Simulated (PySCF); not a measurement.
A GIAO shielding run with PySCF 2.14 (density fitting, non-relativistic, gas phase) on `InChI=1S/C4H14OSSi2/c1-4(2)3-8(5)7-6/h4-6,8H,3,7H2,1-2H3/t8-/m0/s1`:

```
$ OMP_NUM_THREADS=1 python probes_run.py task.json out

{"job": {"kind": "nmr", "xc": "PBE0", "basis": "pcSseg-1"}, "charge": 0, "multiplicity": 1}
C     -2.426801    -0.272465    -1.175600
C     -1.067156     0.118483    -0.597850
C     -0.976108     1.632652    -0.442842
C     -0.837976    -0.588093     0.739657
Si     0.895043    -0.330272     1.500575
O      1.277432    -1.588280     2.473039
Si     2.616981    -0.564903    -0.000207
S      2.747302     1.246962    -1.181482
H     -2.492767    -1.349973    -1.312880
H     -2.587959     0.204689    -2.139752
H     -3.224892     0.037306    -0.503223
H     -0.287836    -0.201976    -1.300729
H     -1.677770     1.981355     0.312658
H      0.027197     1.931170    -0.149546
H     -1.210809     2.125076    -1.383891
H     -0.991810    -1.661505     0.593515
H     -1.612826    -0.261663     1.439128
H      0.877467     0.901670     2.307721
H      0.720655    -1.852946     3.200593
H      2.488469    -1.625397    -1.008890
H      3.965582    -0.722145     0.554451
H      3.768172     0.859638    -1.925293
```

Hardware: 1 thread of an Arm Neoverse N1, shared host. The job also computes population analyses, field gradients.

**Question.** How large is the calculation?

**Answer.** 90 electrons, 227 basis functions and 1248 auxiliary functions.

**Question.** How long does it take, and how much memory does it need?

**Answer.** 98 s of wall time, with 14 SCF cycles and 4 response iterations; peak memory 1.1 GiB. Times on a shared host scatter by some tens of per cent.
